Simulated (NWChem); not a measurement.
|  | SMILES | formula | geometry optimised at |
|---|---|---|---|
| A | O(C)[Si@H](O)Cl | CH5ClO2Si | PBE-D3(BJ)/def2-SVP |
| B | C[O][SnH] | CH4OSn, singlet | PBE0/def2-SVP |
| C | [NH2][GeH]([NH2])[NH2] | GeN3H7 | PBE-D3(BJ)/def2-SVP |
| D | [F][Sr][Cl] | SrClF | PBE0/def2-SVP |

Task: Rank by dipole moment, lowest first, as NWChem gives it at KT2/def2-SVP; def2 core potentials past Kr. Flexible species stand in one conformer each, which need not be the lowest.

Result: B (0.71 D), C (1.25 D), A (1.66 D), D (5.19 D)
